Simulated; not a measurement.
The input (input.yaml):

```yaml
crystal:
  periodic: [false, false, false]
  atoms:
    - { symbol: Hf, position_ang: [-0.347521, -0.066852, -0.657307] }
    - { symbol: Cl, position_ang: [-0.523991, 1.07453, 2.878008] }
    - { symbol: Cl, position_ang: [1.647728, -0.972508, 0.207376] }
    - { symbol: Cl, position_ang: [-0.283521, 2.266232, -0.964558] }
    - { symbol: Cl, position_ang: [-0.64101, -0.998556, -2.792209] }
    - { symbol: O, position_ang: [-1.991756, -0.646572, 0.358999] }
    - { symbol: Al, position_ang: [-3.583357, -1.382472, 0.394639] }
    - { symbol: H, position_ang: [-3.659543, -2.964696, 0.245737] }
    - { symbol: H, position_ang: [-4.814099, -0.39646, 0.642621] }
    - { symbol: H, position_ang: [-1.461929, 0.349154, 2.255093] }
basis:
  gaussian: { orbitals: def2-SVP }
hamiltonian:
  xc: pbe
relax:
  f_tol: 0.03
  max_steps: 50
```

Run as:

```bash
$ dft run input.yaml --threads 4 --pin off --max-ram 5120MiB --backend cpu --events-out ev --progress --plain --runs-dir out
```

Hardware: 4 threads of Arm Neoverse V2, on a shared host.

Q: Roughly how long does this run take, and how much memory?

A: 88 s, with a peak of 0.26 GiB, for 30 ionic steps.
